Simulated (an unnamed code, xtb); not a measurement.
One start, two levels: C2H9NSi (intended: SMILES CN(C)[SiH3]), bond Si4-H11 stretched by 0.9 A.

```xyz
13

C     -1.2423     0.1523     0.7504
N     -0.3968    -0.4235    -0.3023
C      0.6362    -1.2804     0.2923
Si     0.3923     0.9085    -1.2329
H     -1.7504    -0.6585     1.3155
H     -0.6472     0.7675     1.4629
H     -2.0386     0.7835     0.2996
H      0.1616    -2.1169     0.8492
H      1.2630    -1.7347    -0.5057
H      1.2897    -0.7097     0.9905
H      1.7405     2.2125     0.2175
H      1.2312     0.3364    -2.2966
H     -0.6390     1.7629    -1.8405
```
Charge 0, spin multiplicity 1.

With GFN2-xTB as run in xtb 6.7.1 the first stationary point (minimum) lies 50.7 kcal/mol below the start; the intended bonds are there; point group Cs.

Question: What does PBE0/def2-TZVP, restricted as run in the unnamed code give from the same start?

Answer: The same connectivity: the first stationary point (minimum) lies 57.3 kcal/mol below the start; the intended bonds are there; point group Cs.
Bonds (Å): C1–N2 1.442, C1–H5 1.097, C1–H6 1.101, C1–H7 1.092, N2–C3 1.442, N2–Si4 1.718, C3–H8 1.097, C3–H9 1.092, C3–H10 1.101, Si4–H11 1.497, Si4–H12 1.487, Si4–H13 1.487; angles (°): N2–C1–H5 110.4, N2–C1–H6 112.8, N2–C1–H7 110.5, H5–C1–H6 107.4, H5–C1–H7 107.6, H6–C1–H7 107.9, C1–N2–C3 113.7, C1–N2–Si4 121.0, C3–N2–Si4 121.0, N2–C3–H8 110.4, N2–C3–H9 110.5, N2–C3–H10 112.8, H8–C3–H9 107.6, H8–C3–H10 107.4 (the first ones only).  Bonds are judged by distance (1.2 times the sum of covalent radii, 1.32 for bridging hydrogen, 1.5 where pieces are held stiffly; atoms across a flat four-ring of two O, N, S or halogen bridges, and doubly bridged s-block atoms, are not joined).
